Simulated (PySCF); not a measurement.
**Telling isomers of C₇H₇F₃ apart by NMR**

One conformer, in vacuum, averaged over atoms made equivalent by symmetry, fast rotation or ring inversion, non-relativistic. GIAO PBE0/pcSseg-1 shieldings; geometry: GFN2-xTB; PySCF 2.14.0 with density-fitted response routines.

Chemical shifts δ = σref − σ; $^{1}$H (31.72 ppm), $^{13}$C (186.93 ppm) vs TMS, all at this level. Splittings of carbon signals by F and P are missing where no couplings were computed. Where no couplings were computed, multiplicities follow the n + 1 count of equivalent neighbours, and m marks all less simple cases (inequivalent or close neighbours, rings, F or P nearby). Shifts are as computed. Against solution values, carbons near 30 ppm lie about +3 ppm off and those near 130 ppm about +5 ppm. Of 1211 compounds with measured shifts, 218 miss one by over three times the rms of a fit or turn the order of signals round; such compounds aren't used in these exercises.

(1) Tabulate the signals of `C=CC(=C)C(=C)C(F)(F)F`, `FC(F)[C@@]12C=CC[C@]1(F)C2`, `C=C/C=C\C(=C)C(F)(F)F`, `CC1=CC/1=C(/C)C(F)(F)F`, `C=C1CC[C@H]1C(F)=C(F)F` and their relative energies.

(2) What is the quickest way to tell C=C/C=C\C(=C)C(F)(F)F from CC1=CC/1=C(/C)C(F)(F)F?

(3) What is the quickest way to tell C=CC(=C)C(=C)C(F)(F)F from FC(F)[C@@]12C=CC[C@]1(F)C2?

(4) What is the quickest way to tell C=CC(=C)C(=C)C(F)(F)F from C=C/C=C\C(=C)C(F)(F)F?

Results:

(1) 
| SMILES | carbon types | δC | δH | E rel. (kcal/mol) |
| --- | --- | --- | --- | --- |
| C=CC(=C)C(=C)C(F)(F)F | 3×C 1×CH 3×CH2 | 147.8, 146.3, 145.9, 132.9, 132.2, 126.0, 125.5 | 6.77 (m, 1H), 6.55 (m, 1H), 6.09 (m, 1H), 5.80 (m, 1H), 5.79 (m, 1H), 5.66 (m, 1H), 5.65 (m, 1H) | 7.1 |
| FC(F)[C@@]12C=CC[C@]1(F)C2 | 2×C 3×CH 2×CH2 | 140.5, 136.9, 121.5, 89.2, 44.8, 44.3, 27.2 | 6.44 (m, 1H), 5.99 (m, 1H), 5.75 (m, 1H), 3.23 (m, 1H), 2.91 (m, 1H), 1.71 (m, 1H), 0.43 (m, 1H) | 0.0 |
| C=C/C=C\C(=C)C(F)(F)F | 2×C 3×CH 2×CH2 | 144.2, 142.2, 140.3, 133.0, 132.5, 132.2, 128.7 | 7.58 (m, 1H), 6.31 (m, 1H), 6.26 (m, 1H), 6.07 (m, 1H), 5.78 (m, 1H), 5.76 (m, 1H), 5.69 (m, 1H) | 3.9 |
| CC1=CC/1=C(/C)C(F)(F)F | 4×C 1×CH 2×CH3 | 146.7, 136.7, 135.2, 125.3, 81.7, 15.9, 13.4 | 7.94 (s, 1H), 2.55 (s, 3H), 2.00 (s, 3H) | 22.3 |
| C=C1CC[C@H]1C(F)=C(F)F | 3×C 1×CH 3×CH2 | 166.5, 157.0, 138.5, 118.1, 41.7, 29.7, 20.3 | 5.53 (m, 1H), 5.47 (m, 1H), 3.81 (m, 1H), 2.83 (m, 1H), 2.82 (m, 1H), 2.42 (m, 1H), 2.28 (m, 1H) | 28.0 |

Energies are electronic energies at PBE0/pcSseg-1 on these geometries, without zero-point or thermal terms, each for the one conformer computed, which needn't be the lowest.

(2) Both give the same number of carbon signals, but DEPT or the intensities differ. The first has a terminal =CH2 carbon at 132.5 ppm, the second an allylic methyl carbon (CH3) at 15.9 ppm. Their most deshielded carbons lie at 144.2 and 146.7 ppm.

(3) Both give the same number of carbon signals, but DEPT or the intensities differ. The first has a terminal =CH2 carbon at 132.2 ppm, the second a three-membered-ring carbon (C) at 44.8 ppm. Their most deshielded carbons lie at 147.8 and 140.5 ppm.

(4) Both give the same number of carbon signals, but DEPT or the intensities differ. The first has a terminal =CH2 carbon at 125.5 ppm, the second an alkene CH at 128.7 ppm. Their most deshielded carbons lie at 147.8 and 144.2 ppm. In the proton spectra the most deshielded non-exchanging signals are 6.77 (m, 1H) and 7.58 (m, 1H).

Time and hardware: 5 timed runs behind this (PBE0/pcSseg-1 NMR shielding; inputs of 17 atoms) took 30 to 88 s of wall time each (median 64 s), on one thread of Arm Neoverse N1 (where recorded). Some hosts were shared, so the times are rough.
